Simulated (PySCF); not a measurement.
Match each property card to its molecule.

Structures:
1. `[H][Ga]([H])([H])<-[NH2]C(C)(C)C`
2. `C[C@@H](F)Br`
3. `[Cl][Ge]([Cl])([Br])[Br]`
4. `CC1=CC=C(F)C=C1`

Card P (geometry PBE0-D3(BJ)/def2-SVP):
* Rotational constants A, B, C: 4.203, 1.028, 1.027 GHz
* Static isotropic polarisability (PBE0/def2-SVPD): 94.4 au
* Largest of the computed one-bond spin–spin couplings (means over like bonds) (PBE/pcJ-1 (pcSseg-1 on Ga), spin–dipole term left out for some pairs): 13C–1H +122.1 (×9), 15N–1H -61.3 (×2), 13C–13C +32.0 (×3), 15N–13C -1.1 Hz
* Lowest singlet excitation (TDDFT PBE0/def2-SVPD): 6.20 eV (200 nm, f = 0.017)
* Core binding energies (ΔSCF SCAN, pcX-2 on the ionised atom, pcseg-1 elsewhere, spin-free X2C): C1s 291.1 (×3), C1s 292.2, N1s 406.3 eV
* Dipole moment (PBE0/def2-SVPD): 5.29 D

Card Q (geometry PBE0-D3(BJ)/def2-TZVP):
* Rotational constants A, B, C: 5.580, 1.443, 1.155 GHz
* 13C chemical shifts (computed TMS as zero) by class (GIAO B97-2/pcSseg-2): 171.5 (1 C), 140.3 (1 C), 137.3 (2 C), 121.2 (2 C), 23.5 (1 C) ppm
* Isotropic shieldings of nuclei other than C and H, by class (GIAO B97-2/pcSseg-2): 298 (1 F) ppm
* Dipole moment (B97-2/pcSseg-2): 1.91 D
* HOMO energy (B97-2/pcSseg-2): -6.67 eV

Card R (geometry PBE0-D3(BJ)/def2-SVP):
- Rotational constants A, B, C: 0.938, 0.665, 0.575 GHz
- Static isotropic polarisability (wB97X-D/def2-SVPD): 98.7 au
- Lowest triplet excitation (Tamm–Dancoff) (TDA wB97X-D/def2-SVPD): 4.75 eV
- Strongest line among the 15 lowest singlet transitions (TDDFT wB97X-D/def2-SVPD): S6 at 6.28 eV (197 nm, f = 0.109)
- Core binding energies (ΔSCF SCAN, pcX-2 on the ionised atom, pcseg-1 elsewhere, spin-free X2C, 2p3/2 from a spin–orbit splitting computed afterwards within the 2p shell): Cl2p3/2 206.4 (×2), Cl1s 2829.0 (×2) eV

Card S (geometry PBE0-D3(BJ)/def2-SVP):
- Rotational constants A, B, C: 9.068, 2.867, 2.305 GHz
- Static isotropic polarisability (PBE0/def2-SVPD): 49.7 au
- 13C chemical shifts (computed TMS as zero) by class (GIAO HF/pcSseg-2): 95.1 (1 C), 28.7 (1 C) ppm
- Point group: C1
- Vertical ionisation energy (ΔSCF PBE0/def2-SVPD): 10.69 eV
- HOMO energy (PBE0/def2-SVPD): -8.22 eV

Each SMILES stands for a single optimised conformer of the isolated species, non-relativistic unless stated; the electronic structure was computed with PySCF and density fitting. NMR classes are plain means over equivalent atoms (diastereotopic ones count apart unless rotation or inversion swaps them), as if these changed places fast.

Which card belongs to which structure?

P = 1, Q = 4, R = 3, S = 2. What ties each card to its structure:
- 1 (card P), C4H14GaN, monoisotopic mass 145.0 u, 6 heavy atoms: core lines of C and N; a nearly prolate symmetric top with C = 1.027 GHz; polarisability 94.4 au for 76 electrons; dipole 5.29 D.
- 2 (card S), C2H4BrF, monoisotopic mass 125.9 u, 4 heavy atoms: 2 C in 2 classes; point group C1; the least shielded carbon (95.1 ppm) is an sp3 C–F carbon; an asymmetric top with C = 2.305 GHz, the highest such constant on the cards; polarisability 49.7 au for 60 electrons. NMR values of atoms bound to Br lack the spin–orbit term that these neighbours bring.
- 3 (card R), Br2Cl2Ge, monoisotopic mass 301.7 u, 5 heavy atoms: core lines of Cl; an asymmetric top with C = 0.575 GHz, the lowest such constant on the cards; polarisability 98.7 au for 136 electrons.
- 4 (card Q), C7H7F, monoisotopic mass 110.1 u, 8 heavy atoms: 7 C in 5 classes; the least shielded carbon (171.5 ppm) is an aromatic C–F carbon; an asymmetric top with C = 1.155 GHz; dipole 1.91 D.

Timing: 12 timed runs behind this (inputs of 5 to 20 atoms) needed 3.2 s to 5.9 min of wall time each (median 66 s), on 1 to 2 threads of various AMD EPYC and Intel Xeon processors (where recorded). Among them: TDDFT wB97X-D/def2-SVPD (5 atoms), 19 s on one thread; HF/pcSseg-2 NMR shielding (8 atoms), 23 s on one thread; PBE0-D3(BJ)/def2-SVP geometry optimisation (3 runs, 5 to 20 atoms), 37 s to 5.9 min each on one thread; TDDFT PBE0/def2-SVPD (2 runs, 8 to 20 atoms), 76 s to 3.3 min each on one thread; PBE0-D3(BJ)/def2-TZVP geometry optimisation (15 atoms), 2.8 min on 2 threads; PBE/pcJ-1 Ga:pcSseg-1 indirect spin-spin coupling (20 atoms), 3.5 min on one thread. The times give a sense of scale, and aren't a controlled comparison. Some hosts were shared with other jobs, which can slow a run.
